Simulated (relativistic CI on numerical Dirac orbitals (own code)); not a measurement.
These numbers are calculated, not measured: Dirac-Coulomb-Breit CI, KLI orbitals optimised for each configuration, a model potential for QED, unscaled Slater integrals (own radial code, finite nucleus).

Configuration list (outside the closed core [Ne]): 3s2.3p6.3d8, 3s2.3p5.3d9, 3s2.3p4.3d10, 3s.3p6.3d9, 3s2.3p6.3d7.4s, 3p6.3d10, 3s.3p5.3d10, 3s2.3p6.3d7.4p, 3s2.3p6.3d7.4d, 3s2.3p6.3d6.4s2, 3s2.3p5.3d8.4s, 3s2.3p4.3d9.4s, 3s2.3p6.3d7.4f, 3s2.3p6.3d6.4s.4p, 3s2.3p4.3d9.4p, 3s2.3p5.3d8.4p, 3s2.3p6.3d6.4s.4d, 3s2.3p4.3d9.4d, 3s2.3p6.3d6.4p2, 3s2.3p6.3d7.5s, 3s2.3p5.3d7.4s2, 3s2.3p5.3d8.4d, 3s.3p5.3d9.4s, 3s2.3p6.3d7.5p, 3s2.3p6.3d6.4p.4d, 3s2.3p5.3d8.4f, 3s2.3p5.3d7.4s.4p, 3s2.3p6.3d7.5d, 3s2.3p6.3d7.5f, 3s.3p6.3d8.4s, 3s2.3p6.3d7.5g, 3s.3p5.3d9.4p, 3s2.3p5.3d7.4p2, 3s2.3p4.3d8.4s2, 3s2.3p6.3d7.6s, 3s.3p6.3d7.4s2. Levels of other configurations are missing.

At this charge energies of transitions that change n are usually good to better than 1 %, and those within a shell (Δn = 0) to a few per cent.

Outline of the computed level scheme of Og XCIII. Lowest level of each configuration: 3s2.3p6.3d8 3F_4 at 0.00 eV; 3s2.3p5.3d9 3F°_4 at 1297.95 eV; 3s2.3p4.3d10 3P_2 at 2655.52 eV; 3s2.3p6.3d7.4s 5F_5 at 4381.87 eV; 3s2.3p6.3d7.4p 3F°_4 at 4587.70 eV.

Some strong electric-dipole decays among the lowest 45 levels: 3s2.3p4.3d10 3P_2 → 3s2.3p5.3d9 3D°_3 (1.9e+13 s⁻¹); 3s2.3p5.3d9 3D°_3 → 3s2.3p6.3d8 3F_4 (1.7e+13 s⁻¹); 3s2.3p5.3d9 3F°_3 → 3s2.3p6.3d8 1G_4 (1.1e+13 s⁻¹); 3s2.3p5.3d9 3D°_2 → 3s2.3p6.3d8 3F_3 (9.7e+12 s⁻¹); 3s2.3p5.3d9 1D°_2 → 3s2.3p6.3d8 1D_2 (9.6e+12 s⁻¹); 3s2.3p5.3d9 3P°_1 → 3s2.3p6.3d8 3P_2 (9.1e+12 s⁻¹); 3s2.3p5.3d9 1P°_1 → 3s2.3p6.3d8 1D_2 (8.4e+12 s⁻¹); 3s2.3p5.3d9 1P°_1 → 3s2.3p6.3d8 1S_0 (5.2e+12 s⁻¹).

LS names give the leading component of a level, which can be under half, so a name can repeat, a term be missing and a line seem to break the LS rules.

The calculation behind this took 15 s of wall time on one thread (processor not recorded).
